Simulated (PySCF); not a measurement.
## Dipole moment and polarisability of (H2In-mu-NMe2)2

(H2In-mu-NMe2)2, C4H16In2N2.
Structure used (PBE0-D3(BJ)/def2-SVP), in Å, numbered top down from 1:
```xyz
24
C4H16In2N2 angstrom
In     0.5998    1.5053    0.2395
H     -0.1565    2.3911    1.5170
H      1.8924    1.9447   -0.8210
N      1.0066   -0.5690    1.0014
C      0.7814   -0.7021    2.4352
C      2.3346   -1.0546    0.6487
In    -0.6207   -1.5027   -0.2338
H     -1.9138   -1.9299    0.8311
H      0.1308   -2.4000   -1.5061
N     -1.0200    0.5697   -1.0033
C     -2.3511    1.0565   -0.6616
C     -0.7858    0.6983   -2.4361
H      0.8506   -1.7565    2.7652
H      1.5253   -0.1289    3.0213
H     -0.2171   -0.3312    2.7102
H      2.5148   -0.9526   -0.4317
H      2.4644   -2.1223    0.9111
H      3.1298   -0.4926    1.1755
H     -2.5359    0.9645    0.4189
H     -3.1425    0.4884   -1.1872
H     -2.4805    2.1213   -0.9354
H     -1.5216    0.1178   -3.0252
H     -0.8600    1.7508   -2.7707
H      0.2172    0.3333   -2.7029
```

Level: PBE0/def2-SVPD (PySCF), static field, nuclei fixed, core orbitals frozen in the response. The polarisability tensor in these axes (au):

```
x   142.42  -0.99   4.99
y    -0.99 142.58  -2.02
z     4.99  -2.02 141.78
```

Task: Diagonalise the tensor; give its mean and Δα, where Δα² is half the sum of the squared differences of the eigenvalues.

Result: Principal values 136.98, 141.87 and 147.93 au; mean 142.26 au = 21.08 Å³ = 23.46 × 10⁻⁴⁰ C²·m²/J; Δα = 9.51 au (7 % of the mean).

Task: What is the dipole moment?

Result: 0.01 D; point group D2h allows none, and the residue is numerical.

Task: What molar refraction does this α imply?

Result: Lorentz–Lorenz: R = (4π/3)N_A α = 2.5225 cm³/(mol·Å³) × 21.08 Å³ = 53.2 cm³/mol, in the limit of long wavelengths.

Task: In TDDFT the mean static polarisability is Σ f/ω² over all singlet excitations (ω in hartree). How much of it do the 10 lowest give? Their energies (eV) and oscillator strengths: 5.24, 0.0000; 5.50, 0.0154; 6.05, 0.0184; 6.16, 0.2986; 6.19, 0.0003; 6.29, 0.0001; 6.32, 0.1691; 6.36, 0.0000; 6.42, 0.0000; 6.45, 0.0000.

Result: They add up to 9.71 au, 6.8 % of the 142.26 au; the largest single term is 5.82 au, from the state at 6.16 eV. Terms in order: 0.00, 0.38, 0.37, 5.82, 0.00, 0.00, 3.14, 0.00, 0.00, 0.00 au. Higher excitations give the rest. The strengths listed sum to 0.502.

Task: Rayleigh depolarisation ratio (linearly polarised light, static tensor)?

Result: ρ = 3Δα²/(45ᾱ² + 4Δα²) = 271.1/(910712 + 361.4) = 0.000298.

Task: What would n − 1 = 2πNα be for an ideal gas of these molecules at 500 K and 1 atm, electronic part alone?

Result: N = p/kT = 1.4678 × 10¹⁹ cm⁻³, so n − 1 = 2π × N × 21.08 × 10⁻²⁴ cm³ = 1944 × 10⁻⁶ at long wavelengths.

Geometry: PBE0-D3(BJ)/def2-SVP, one conformer, isolated molecule. Atoms past krypton carry effective core potentials; spin–orbit coupling is left out.

Cost: the TDDFT PBE0/def2-SVPD run behind this (24 atoms in its input) took 2.6 min of wall time on one thread of Arm Neoverse V1, with a peak memory of 1.5 GiB. The host was shared, so the time is rough.
